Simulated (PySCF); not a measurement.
**Relativistic effects on the NMR shieldings of `[CH3][GeH]([CH3])[CH3]`, C₃H₁₀Ge**

Molfile (atoms numbered from 1):
```
C3H10Ge
     RDKit          3D

 14 13  0  0  0  0  0  0  0  0999 V2000
   -0.0327    1.7426   -0.6275 C   0  0  0  0  0  0  0  0  0  0  0  0
    0.1314    0.1406    0.4831 Ge  0  0  0  0  0  4  0  0  0  0  0  0
    1.5155   -1.0340   -0.2462 C   0  0  0  0  0  0  0  0  0  0  0  0
   -1.5796   -0.8061    0.5401 C   0  0  0  0  0  0  0  0  0  0  0  0
    0.9058    2.3165   -0.6277 H   0  0  0  0  0  0  0  0  0  0  0  0
   -0.2668    1.4638   -1.6663 H   0  0  0  0  0  0  0  0  0  0  0  0
   -0.8363    2.3958   -0.2563 H   0  0  0  0  0  0  0  0  0  0  0  0
    0.5292    0.5588    1.9203 H   0  0  0  0  0  0  0  0  0  0  0  0
    1.6184   -1.9435    0.3641 H   0  0  0  0  0  0  0  0  0  0  0  0
    1.2591   -1.3344   -1.2736 H   0  0  0  0  0  0  0  0  0  0  0  0
    2.4893   -0.5226   -0.2692 H   0  0  0  0  0  0  0  0  0  0  0  0
   -1.8785   -1.1147   -0.4733 H   0  0  0  0  0  0  0  0  0  0  0  0
   -2.3702   -0.1614    0.9517 H   0  0  0  0  0  0  0  0  0  0  0  0
   -1.5072   -1.7071    1.1674 H   0  0  0  0  0  0  0  0  0  0  0  0
  1  2  1  0
  2  3  1  0
  2  4  1  0
  1  5  1  0
  1  6  1  0
  1  7  1  0
  2  8  1  0
  3  9  1  0
  3 10  1  0
  3 11  1  0
  4 12  1  0
  4 13  1  0
  4 14  1  0
M  END
```

Calculated values (PySCF 2.14.0): GIAO shieldings, PBE0/pcJ-1 (dyall-v2z on Ge), isolated molecule, Gaussian nuclear model, PBE0-D3(BJ)/def2-SVP geometry.

Equivalent atoms are averaged.

Isotropic shieldings, without relativity:
| atoms | σ (ppm) |
| --- | --- |
| Ge2 | 1415 |
| C1/C3/C4 | 187.1 |
| H5/H6/H7/H9/H10/H11/H12/H13/H14 | 31.20 |
| H8 | 27.06 |

Question: How do these values change with scalar relativity and with spin–orbit coupling?

Answer: 
| atoms | place against the nearest atom past Zn | scalar change | spin change | σ, full (ppm) |
| --- | --- | --- | --- | --- |
| Ge2 | itself | -2 | +193 | 1606 |
| C1/C3/C4 | bonded | -1.8 | +2.3 | 187.6 |
| H5/H6/H7/H9/H10/H11/H12/H13/H14 | 2 bonds away | -0.07 | -0.06 | 31.07 |
| H8 | bonded | -0.15 | +0.11 | 27.01 |

Scalar change: spin-free X2C less non-relativistic. Spin change: spin–orbit X2C less spin-free X2C; at a heavy nucleus it also holds the spin-dependent field terms, which shield all compounds of the element alike (a few ppm at F already). Among H and C the largest spin change is at C1/C3/C4 (bonded): shielded by 2.3 ppm, so its chemical shift falls against a spin-free estimate.

Question: How much does spin–orbit coupling lower the total energy, and what happens to the HOMO–LUMO gap?

Answer: With screened-nuclear spin–orbit coupling the energy falls by 1.2 eV, nearly all of it in the cores of the heavy atoms; the gap goes from 9.62 to 9.59 eV.

Run times: 3 timed runs behind this (PBE0/pcJ-1 Ge:dyall-v2z NMR shielding; inputs of 14 atoms) needed 41 s to 2 min of wall time each, on one thread of Arm Neoverse V2. The hosts were shared with other jobs.
